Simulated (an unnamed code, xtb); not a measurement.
One start relaxed at several levels (xtb for GFN2-xTB, else the unnamed code in def2-TZVP; the unnamed code runs restricted): C2H10OSi2 (intended: SMILES C[SiH2][Si@@H](C)O), positions of C1 and Si3 exchanged.

```xyz
15

C     -0.5855    -0.7978     0.7739
Si    -0.4107    -0.1370    -1.3515
Si     0.3940     1.5458    -1.4061
C      1.1170    -0.8750     1.5341
O     -1.5493     0.3233     1.6453
H      0.4762     1.8817    -2.4600
H      1.4062     1.4857    -0.9565
H     -0.2229     2.2685    -0.8337
H     -1.7504    -0.0608    -1.9520
H      0.4139    -1.0993    -2.0966
H     -1.2069    -2.1294     0.8257
H      1.7432    -1.5921     0.9649
H      1.0359    -1.2097     2.5886
H      1.5829     0.1313     1.4999
H     -2.4435     0.2645     1.2240
```
Charge 0, spin multiplicity 1.

Bonds are judged by distance (1.2 times the sum of covalent radii, 1.32 for bridging hydrogen, 1.5 where pieces are held stiffly; atoms across a flat four-ring of two O, N, S or halogen bridges, and doubly bridged s-block atoms, are not joined).

```tsv
level	first stationary point	lowering from it (kcal/mol)	final structure	point group	C–C bonds (Å)	C–O bonds (Å)	C–Si bonds (Å)	lowest mode (cm⁻¹)	rough cost (core-s, shared machine)
GFN2-xTB	minimum	0.0	C[C@@H](O)[SiH2][SiH3]	C1	1.521	1.434	1.922	44	-
PBE	minimum	0.0	C[C@@H](O)[SiH2][SiH3]	C1	1.521	1.446	1.924	45	400
B3LYP (VWN5)	minimum	0.0	C[C@@H](O)[SiH2][SiH3]	C1	1.521	___	___	45	600
```

**Question.** Estimate the withheld B3LYP (VWN5) entries.

**Answer.** 
- B3LYP (VWN5), C–O bonds (Å): 1.443
- B3LYP (VWN5), C–Si bonds (Å): 1.917

PBE: Another start of this set ends 51.4 kcal/mol lower at this level (the intended structure, SMILES C[SiH2][Si@@H](C)O; C1).
B3LYP (VWN5): Another start of this set ends 53.7 kcal/mol lower at this level (the intended structure, SMILES C[SiH2][Si@@H](C)O; C1).
